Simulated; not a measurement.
All-electron atom: No V in [Rn] 5f12.

Method: scalar-relativistic Kohn-Sham, exchange-only B88, spin-polarised, spherical densities, point nucleus; open shells are filled with parallel spins first (spin-orbit coupling, left out, can overturn this in heavy ions); computed with a radial shooting solver on a logarithmic mesh with Libxc functionals.

Energy parts (hartree):
part                   energy
total             -36585.0090
kinetic            45546.7294
electron-nucleus  -94792.5880
Hartree            13227.1515
exchange            -566.3018

Orbitals (lengths in bohr, moments of r in powers of bohr; r(max) is where P^2 peaks):
orbital  occ.  eigenvalue (hartree)      <r^2>    r(max)      <r>
1s up       1             -5532.095  0.0001914  0.006595  0.01157
1s down     1             -5532.095  0.0001914  0.006595  0.01157
2s up       1             -1079.212   0.002822   0.04071  0.04856
2s down     1             -1079.212   0.002822   0.04071  0.04856
2p up       3             -856.4518   0.002706   0.03612  0.04692
2p down     3             -856.4513   0.002706   0.03612  0.04692
3s up       1             -282.3206    0.01817    0.1163   0.1258
3s down     1             -282.3082    0.01817    0.1163   0.1258
3p up       3             -221.9981    0.02052    0.1221   0.1329
3p down     3             -221.9847    0.02052    0.1221   0.1329
3d up       5             -178.5017    0.01727    0.1004   0.1216
3d down     5             -178.4910    0.01727    0.1004   0.1216
4s up       1             -77.27491    0.08212    0.2579   0.2698
4s down     1             -77.26680    0.08212    0.2580   0.2698
4p up       3             -57.69822    0.09941    0.2815   0.2960
4p down     3             -57.69152    0.09940    0.2815   0.2960
4d up       5             -41.12335     0.1073    0.2840   0.3057
4d down     5             -41.11575     0.1073    0.2840   0.3057
4f up       7             -24.57992     0.1006    0.2420   0.2945
4f down     7             -24.56782     0.1005    0.2421   0.2945
5s up       1             -19.25501     0.3312    0.5226   0.5444
5s down     1             -19.21725     0.3308    0.5224   0.5440
5p up       3             -12.94305     0.4320    0.5883   0.6205
5p down     3             -12.89528     0.4314    0.5879   0.6200
5d up       5              -7.20120     0.5769    0.6537   0.7130
5d down     5              -7.14741     0.5765    0.6532   0.7127
5f up       7              -1.95291      1.130    0.7755   0.9732
5f down     5              -1.90155      1.145    0.7753   0.9786
6s up       1              -4.04326      1.539     1.083    1.175
6s down     1              -3.99963      1.549     1.084    1.178
6p up       3              -2.52209      2.397     1.313    1.463
6p down     3              -2.49216      2.422     1.317    1.471
6d up       0              -1.27970      4.864     1.782    2.074
6d down     0              -1.26622      4.943     1.795    2.091
7s up       0              -1.26938      7.830     2.465    2.659
7s down     0              -1.26223      7.899     2.477    2.670

The highest occupied level is 5f down at -51.744 eV. The density falls to 0.001 e/bohr^3 at r = 3.11 bohr. For comparison, the ionisation energy in NIST's Atomic Spectra Database is 60 eV (theoretical). In exact Kohn-Sham theory the highest level is minus the ionisation energy, but local and semilocal functionals leave it too shallow, through self-interaction and a potential that decays too fast; potentials with the right tail come closer. Summed over all electrons, <r^2> = 43.79 bohr^2, which gives a Langevin (diamagnetic) susceptibility term of -34.7 x 10^-6 cm^3/mol.

Time and hardware: the run behind this took 0.4 s of wall time on one thread (processor not recorded).
